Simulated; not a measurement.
Reaction (ligand exchange at the Si–C bond): `C=C=C(O)[SiH2]O` + `C[SeH]` → `C[Se][SiH2]O` + `C=C=CO`

Computed with an electronic-structure code on PBE0-D4/def2-TZVP structures; ΔE is electronic, products minus reactants. CBS: MP2 limit from def2 TZ/QZ plus the TZ coupled-cluster correction, frozen cores. Functionals use def2-TZVPP. For Se outer-core shells are correlated without core-valence functions, which leaves a few kJ/mol of doubt a bond. Scalar relativity is left out up to krypton. One conformer a species, not always the lowest.

(1) Is it downhill or uphill in electronic energy at CCSD(T)/CBS, and by how much? (An estimate is asked.)

(2) What do these levels give: PBE-D4, PBE0-D4, ωB97X-V, PBE, HF/def2-TZVPP, MP2/def2-TZVPP, SCS-MP2/def2-TZVPP, CCSD/def2-TZVPP, HF/def2-QZVPP, HF/CBS(def2), MP2/CBS(def2), CCSD/CBS(def2)? (Estimate.)

Largest T1 diagnostic among the species: 0.013.

## Answers

(1) The program gave: Downhill: ΔE = -55.4 kJ/mol.

(2) The calculation gave: PBE-D4 -55.7, PBE0-D4 -56.8, ωB97X-V -52.5, PBE -55.5, HF/def2-TZVPP -52.1, MP2/def2-TZVPP -53.2, SCS-MP2/def2-TZVPP -50.8, CCSD/def2-TZVPP -50.9, HF/def2-QZVPP -51.6, HF/CBS(def2) -51.5, MP2/CBS(def2) -57.8, CCSD/CBS(def2) -55.5 kJ/mol.

Wall times of runs on species here (6 to 12 atoms): PBE-D4/def2-TZVPP single point (4 runs), 1.6 to 2.2 s each on 2 to 4 threads; PBE0-D4/def2-TZVP vibrational analysis (2 runs), 43 to 76 s each on 2 threads. They ran on various Arm Neoverse and Intel Xeon processors (where recorded). Some hosts were shared with other jobs. The program was a development build.
